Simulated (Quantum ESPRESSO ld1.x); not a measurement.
Values are calculated unless marked as measured or tabulated.
Coherent X-ray form factor from a spherical all-electron density. Level of theory: scalar-relativistic Kohn-Sham, LDA (Slater exchange, Perdew-Zunger correlation), spin-polarised, spherical densities, point nucleus (ld1.x of Quantum ESPRESSO 7.5).

sin(theta)/lambda (1/angstrom)  f0 (electrons)
0.05                                    66.846
0.1                                     66.388
0.15                                    65.637
0.2                                     64.614
0.25                                    63.345
0.3                                     61.859
0.4                                     58.379
0.5                                     54.460
0.6                                     50.370
0.8                                     42.489
1                                       35.711
1.25                                    29.016
1.5                                     23.975
2                                       17.552

The species is in the configuration that NIST lists as its ground one. Which atom or ion scatters so?

Answer. The uranium ion U25+, [Kr] 4d10 4f14 5s2 5p5. Extrapolating in s^2 from the first two rows gives f0(0) = 67.0, near the electron count 67; among species with that count, the fall with angle is slower the higher Z, and the table is that of Z = 92.

The run behind this took 0.94 s of wall time on one thread (processor not recorded).
